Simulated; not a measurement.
Initial-state core-level shifts of neutral polonium when its valence configuration changes from [Hg] 6p4. Method: scalar-relativistic Kohn-Sham, SCAN, spin-polarised, spherical densities, finite nucleus; open shells are filled with parallel spins first (spin-orbit coupling, left out, can overturn this in heavy ions); meta-GGA in the generalised Kohn-Sham scheme; Fermi nuclear charge, rms radius 5.5628 fm; computed with a radial shooting solver on a logarithmic mesh with Libxc functionals. Shifts are changes of the shell-averaged eigenvalues in eV (positive: less bound); the change of the density at the nucleus, which sets a Mossbauer isomer shift, is in e/bohr^3, on a base of 3.486e+06.

valence,3p,4s,5s,5p,density at nucleus
[Xe] 4f14 5d9.5 6s2 6p4.5,-3.419,-3.338,-2.951,-2.753,+66.6
[Xe] 4f14 5d9 6s2 6p5,-6.740,-6.574,-5.766,-5.375,+117.6
[Xe] 4f14 5d10 6s1 6p5,-1.795,-1.809,-1.845,-1.831,-379.9
[Xe] 4f13 5d10 6s2 6p5,-26.183,-22.430,-10.976,-9.273,+368.4
[Xe] 4f12 5d10 6s2 6p6,-53.102,-45.233,-21.934,-18.530,+743.9
[Xe] 4f14 5d8 6s2 6p6,-13.425,-13.069,-11.301,-10.542,+230.1
[Xe] 4f13.5 5d10 6s2 6p4.5,-13.032,-11.200,-5.519,-4.667,+190.3
[Xe] 4f13 5d9 6s2 6p6,-33.032,-29.070,-16.703,-14.588,+486.0

Cost: 9 timed runs behind this took 0.35 to 0.57 s of wall time each (median 0.39 s), on one thread (processor not recorded).
